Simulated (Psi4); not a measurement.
The Psi4 input:
```
memory 2 GB

molecule {
0 2
  C    -0.00000000   -0.00000000   -0.61154216
  N     0.00000000    0.00000000    0.52417899
}

set basis 6-311g**
set reference uks

energy('scan')
print_variables()
```

Task: What does this run give for the number of basis functions, <S^2>, nuclear repulsion energy, dipole moment?

Result: 
```yaml
number_of_basis_functions: 36
"<S^2>": 0.762
nuclear_repulsion_energy: 19.5695 Eh
dipole_moment: 1.45 D
```

These values belong to the state on which the SCF converged, which isn't shown to be the lowest.
